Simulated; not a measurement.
## Worked example: the barrier

An elementary step of C4H12OSi, singlet (CH₆Si ([CH3][SiH3]) + C₃H₆O (CC(C)=O) → C₄H₁₂OSi (CC(C)(C)O[SiH3]); bonds formed: Si1–O6, C2–C7; bonds broken: Si1–C2). “Start” is the structure reached by relaxing down from the saddle towards the reactants; PBE0-D4/def2-TZVP structures. The saddle:

```
atom    x (Å)    y (Å)    z (Å)
 Si1  -1.7264  -0.2993   0.8011
  C2   0.3183  -0.4997   1.2304
  H3  -2.4520   0.9605   1.1289
  H4  -2.3336  -1.4030   0.0047
  H5  -1.8539  -0.9506   2.1710
  O6  -1.1847   0.5324  -0.7801
  C7   0.0879   0.3176  -0.6377
  C8   0.9318   1.5522  -0.4763
  C9   0.6723  -0.8007  -1.4576
 H10   1.3504  -0.3761   0.9016
 H11   0.2358   0.0879   2.1496
 H12   0.2089  -1.5653   1.4495
 H13   0.5470   2.1778   0.3281
 H14   1.9895   1.3412  -0.3198
 H15   0.8160   2.1130  -1.4097
 H16   0.5980  -0.4754  -2.5008
 H17   1.7174  -1.0056  -1.2276
 H18   0.0771  -1.7072  -1.3552
```

Computed with an electronic-structure code (basis: def2-TZVPP and def2-QZVPP); correlated methods freeze the cores.

Energies in eV:

| quantity | saddle | start |
| --- | --- | --- |
| Hartree–Fock, triple zeta (X = 3) | -14210.97128 | -14214.21813 |
| Hartree–Fock, quadruple zeta (X = 4) | -14211.52842 | -14214.76909 |
| MP2 correlation, X = 3 | -29.67859 | -28.88013 |
| MP2 correlation, X = 4 | -31.65361 | -30.83345 |
| CCSD(T) correlation, X = 3 | -32.65361 | -31.93711 |

Q: Work out the barrier at the basis limit: extrapolate Hartree–Fock as E(X) = E∞ + A exp(−7.88 √X) and the MP2 correlation as E(X) = E∞ + B X^−2.97 (the exponents that Neese and Valeev fitted for def2-TZVPP and QZVPP), then add CCSD(T) − MP2 in triple zeta.

A: Each step is linear, so take the differences first (saddle − start): Hartree–Fock 3.24685 (X = 3) and 3.24067 (X = 4); MP2 correlation -0.79846 and -0.82016; CCSD(T) correlation -0.71650.
Two points give E∞ = E(4) + w [E(4) − E(3)], with w = 1/(exp(7.88 (2 − √3)) − 1) = 0.1377 for Hartree–Fock and w = 1/((4/3)^2.97 − 1) = 0.7407 for the correlation.
Hartree–Fock: 3.24067 + 0.1377 × (-0.00618) = 3.2398 eV.
MP2 correlation: -0.82016 + 0.7407 × (-0.02170) = -0.8362 eV.
CCSD(T) − MP2: -0.71650 − (-0.79846) = 0.0820 eV.
Sum: 3.2398 + (-0.8362) + 0.0820 = 2.4856 eV, or 57.32 kcal/mol. Plain CCSD(T) in triple zeta gives 2.5303 eV, so the larger basis shifts the result by -0.0447 eV.

No T1 diagnostic of these runs exceeds 0.014.

Labels in which every atom is bracketed show which atoms are joined, not bond orders.

For scale, one of the runs: CCSD(T)/def2-TZVPP, 365 basis functions, launched by `dft run in.yaml --threads 4 --pin off --events-out ev --progress --plain --max-ram 46080MiB --backend cuda --devices 0, --max-vram 37GiB`. Time: 8.5 s of wall clock on 4 CPU threads of an AMD EPYC 7R13 and a share of one NVIDIA H100; the host was shared. Peak host memory: 0.85 GiB.
